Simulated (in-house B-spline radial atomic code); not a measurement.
Whole-atom quantities along the 76-electron series, configuration 1s2 2s2 2p6 3s2 3p6 3d10 4s2 4p6 4d10 4f14 5s2 5p6 5d3/2(4) 5d5/2(4). Breit and QED terms are first order and not part of the total energy; the density at the nucleus is averaged over the nuclear charge. Computed with an all-electron radial atomic-structure program (B-spline basis): Dirac-Hartree-Fock, jj configuration that fills j = l - 1/2 first, finite nuclei.

```csv
ion,Z,E/Z² (Eh),Σ<r²> (bohr²),n(0)/Z³ (bohr⁻³),Lamb diamagnetic shielding (ppm),repulsion over attraction,Breit energy (eV),self-energy (eV),vacuum polarisation (eV)
Pt2+,78,-3.0299,41.925,3.7843,10534.8,0.14656,551.71,467.64,-89.299
Au3+,79,?,?,?,?,?,?,?,?
Hg4+,80,?,?,?,?,?,?,?,?
Tl5+,81,-3.0893,30.769,4.2875,11182.7,0.14303,630.33,543.18,-108.39
Pb6+,82,-3.109,28.359,4.4711,11402.9,0.14177,658.34,570.62,-115.56
Bi7+,83,-3.1287,26.302,4.6669,11625.6,0.14048,687.29,599.28,-123.18
Po8+,84,-3.1483,24.517,4.8649,11850.9,0.13917,717.2,629.2,-131.26
At9+,85,-3.168,22.947,5.1017,12079.1,0.13783,748.12,660.43,-139.91
```

Task: Fill in the row of Au3+.

Result: E/Z² (Eh): -3.0497; Σ<r²> (bohr²): 37.243; n(0)/Z³ (bohr⁻³): 3.9449; Lamb diamagnetic shielding (ppm): 10748.8; repulsion over attraction: 0.14544; Breit energy (eV): 577.04; self-energy (eV): 491.73; vacuum polarisation (eV): -95.283.

Task: Fill in the row of Hg4+.

Result: E/Z² (Eh): -3.0695; Σ<r²> (bohr²): 33.659; n(0)/Z³ (bohr⁻³): 4.109; Lamb diamagnetic shielding (ppm): 10964.7; repulsion over attraction: 0.14426; Breit energy (eV): 603.23; self-energy (eV): 516.9; vacuum polarisation (eV): -101.63.

Task: With what power of Z does the column «Breit energy (eV)» change over this range?

Result: A fit of the logarithm of its size against log Z from Z = 78 to 85 has slope 3.54.

Timing: 8 timed runs behind this took 1.1 to 1.7 s of wall time each (median 1.2 s), on one thread (processor not recorded).
